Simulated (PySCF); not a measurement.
BiCl$_{3}$ (SMILES [Cl][Bi]([Cl])[Cl]), singlet, geometry from GFN2-xTB (such geometries of metal compounds can be far from the true shape) (core potentials on Bi).

Input for PySCF:
```python
from pyscf import gto, scf, dft, solvent

mol = gto.Mole()
mol.atom = '''
    Bi   -0.001148   -0.000252    0.502865
    Cl   -1.824113   -1.016848   -0.823066
    Cl    0.033889    2.090390   -0.817268
    Cl    1.795830   -1.072313   -0.814828
'''
mol.basis = 'def2-svp'
mol.ecp = {'Bi': 'def2-svp'}
mol.charge = 0
mol.spin = 0
mol.verbose = 4
mol.build()

mf = dft.RKS(mol)
mf.xc = 'b3lyp'
mf = mf.PCM()
mf.with_solvent.method = 'SS(V)PE'
mf.with_solvent.eps = 19.264
mf.kernel()
```

Task: What is the computed dipole moment (PySCF with B3LYP/def2-SVP, SS(V)PE(2-propanol))?

Result: 6.24 D

Task: Give the total energy at the level B3LYP/def2-SVP, SS(V)PE(2-propanol).

Result: -1595.0447 Eh

Task: What HOMO-LUMO gap does B3LYP/def2-SVP, SS(V)PE(2-propanol) give?

Result: 6.25 eV

Task: Predict the number of basis functions from B3LYP/def2-SVP, SS(V)PE(2-propanol).

Result: 80

Task: Predict the Mulliken (on the basis functions themselves) charges in atom order from B3LYP/def2-SVP, SS(V)PE(2-propanol).

Result: Bi1 1.08, Cl2 -0.36, Cl3 -0.36, Cl4 -0.36

Task: What is the computed HOMO energy (B3LYP/def2-SVP, SS(V)PE(2-propanol))?

Result: -8.22 eV
